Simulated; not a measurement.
Values are calculated unless marked as measured or tabulated.
Ra56+, configuration [Ar] 3d10 4s2 4p2 (the NIST ground configuration).

Level of theory: scalar-relativistic Kohn-Sham, r2SCAN, spin-polarised, spherical densities, finite nucleus; open shells are filled with parallel spins first (spin-orbit coupling, left out, can overturn this in heavy ions); meta-GGA in the generalised Kohn-Sham scheme; Fermi nuclear charge, rms radius 5.7211 fm (a radial shooting solver on a logarithmic mesh with Libxc functionals).

Energy parts (Ry):
| part | energy |
|---|---|
| total | -44921.8861 |
| kinetic | 52596.4573 |
| electron-nucleus | -104604.9558 |
| Hartree | 7707.0476 |
| exchange-correlation | -620.4352 |

Orbitals (lengths in bohr, moments of r in powers of bohr):
orbital  occ.  eigenvalue (Ry)      <r^2>
1s up       1        -7899.471  0.0002963
1s down     1        -7899.145  0.0002963
2s up       1        -1644.974   0.004435
2s down     1        -1644.896   0.004435
2p up       3        -1423.692   0.003877
2p down     3        -1423.490   0.003877
3s up       1        -574.0028    0.02751
3s down     1        -573.8311    0.02751
3p up       3        -510.9409    0.02871
3p down     3        -510.7205    0.02869
3d up       5        -454.6618    0.02351
3d down     5        -454.4264    0.02349
4s up       1        -280.1097     0.1063
4s down     1        -278.6149     0.1062
4p up       2        -256.2874     0.1148
4p down     0        -254.7992     0.1147
4d up       0        -233.7057     0.1124
4d down     0        -232.3449     0.1120
5s up       0        -163.8220     0.2947
5s down     0        -161.7169     0.2883

The highest occupied level is 4p up at -3487.0 eV. Spin moment in Bohr magnetons: 2. The spin density at the nucleus is -77.4 e/bohr^3 (1s -111.0, 2s 50.3, 3s 80.0, 4s -96.6).

Time and hardware: the run behind this took 0.18 s of wall time on one thread (processor not recorded).
